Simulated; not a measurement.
A set of 12 reactions (group exchange), with CCSD(T)/CBS values in kJ/mol:

```
                                                                   reaction     ΔE
                              `C=CB(C)Cl` + `BCCCl` → `BB(C)Cl` + `C=CCCCl`   68.3
                                          `OB(O)Br` + BH₃ → `BB(O)Br` + H₂O  126.1
       `[BH2][Al]([NH2])[NH2]` + `CC(C)F` → `[NH2][AlH][NH2]` + `BC(C)(C)F`  -22.6
                 `CO[Si](N)(F)F` + `N[SiH3]` → `N[SiH2][Si](N)(F)F` + CH₃OH  134.6
                   `CC(C)O[Si]F` + `C=CCCCl` → `CC(C)O[SiH]` + `C=CCC(F)Cl`  274.9
                              `FB(F)[SeH]` + `OC=S` → `OC(=S)[SeH]` + `FBF`   56.2
                      `C[Te]C=N` + `N[SiH](O)F` → `C[Te][SiH](N)F` + `N=CO`   48.0
                                `ClBCl` + `ClCC1CO1` → `ClBC1CO1` + `ClCCl`  129.5
                    `[BH2][GeH2][CH]=O` + `BC=C` → `BBC=C` + `O=[CH][GeH3]`    2.6
`FCS[SiH2]Cl` + `[CH3][Al]([NH2])[OH]` → `[NH2][Al]([OH])[SiH2]Cl` + `CSCF`   98.5
      `[CH3][Al]([OH])[SiH3]` + `O[SiH3]` → `[CH3][Al]([OH])[SiH2]O` + SiH₄   16.2
            `O[SiH](O)S[SiH](O)Cl` + `CCl` → `O[SiH](Cl)Cl` + `CS[SiH](O)O`  -42.7
```

Calculated with an electronic-structure code (gas phase, PBE0-D4/def2-TZVP geometries, no zero-point term in ΔE). CCSD(T)/CBS adds triple-zeta CCSD(T) − MP2 to the extrapolated MP2 energy (def2 sets, frozen cores). This one scheme is used for every species. DFT in def2-TZVPP. B3LYP here is the variant with VWN-RPA as its local correlation; programs differ in this. def2 core potentials past Kr. For Br, Ge, Se, Te outer-core shells are correlated without core-valence functions, which leaves a few kJ/mol of doubt a bond. Scalar relativity is left out up to krypton. Each species was taken in one conformer, which may not be the lowest.

Problem. Give the mean, mean absolute and largest difference (level minus CCSD(T)/CBS, kJ/mol) for: PBE0-D4, B3LYP-D4, PBE, r2SCAN, PBE0, B3LYP, MP2/def2-TZVPP, SCS-MP2/def2-TZVPP, CCSD/def2-TZVPP, CCSD(T)/def2-TZVPP, HF/def2-QZVPP, MP2/def2-QZVPP, SCS-MP2/def2-QZVPP, MP2/CBS(def2). (Best estimate.)

Solution. The program gave:
```tsv
level	mean	mean absolute	largest
PBE0-D4	-5.9	6.7	-21.5
B3LYP-D4	-3.0	3.8	-7.2
PBE	-8.7	9.5	-26.7
r2SCAN	-2.6	2.9	-9.4
PBE0	-5.5	6.4	-19.1
B3LYP	-2.4	3.4	-6.6
MP2/def2-TZVPP	2.6	5.2	9.7
SCS-MP2/def2-TZVPP	2.2	4.1	12.5
CCSD/def2-TZVPP	1.2	3.2	8.1
CCSD(T)/def2-TZVPP	0.4	2.0	-6.4
HF/def2-QZVPP	4.5	8.2	28.4
MP2/def2-QZVPP	2.5	5.1	10.0
SCS-MP2/def2-QZVPP	2.1	4.0	9.5
MP2/CBS(def2)	2.2	4.8	11.8
```

The largest T1 diagnostic in the set is 0.018, for `OC=S` (customary mark 0.02).

CCSD(T)/CBS is a level of theory with its own doubt, and the functionals carry their triple-zeta basis error, so these figures describe this set and don't rank the functionals.

Wall times of runs on species here (3 to 13 atoms): PBE0-D4/def2-TZVPP single point (47 runs), 0.2 to 13 s each on 2 to 4 threads, plus one NVIDIA H100 GPU for 2 of the runs; MP2/def2-QZVPP single point (33 runs), 4.3 to 83 s each on 2 to 4 threads, plus one NVIDIA H100 GPU for 3 of the runs; CCSD(T)/def2-QZVPP single point (14 runs), 1.4 s to 9.2 min each on 2 to 4 threads, plus one NVIDIA H100 GPU for 3 of the runs; PBE0-D4/def2-TZVP vibrational analysis (37 runs), 0.8 s to 4 min each on 2 to 4 threads. They ran on various AMD EPYC, Arm Neoverse and Intel Xeon processors (where recorded). Some hosts and some GPUs were shared, so the times are rough. The program was a development build.
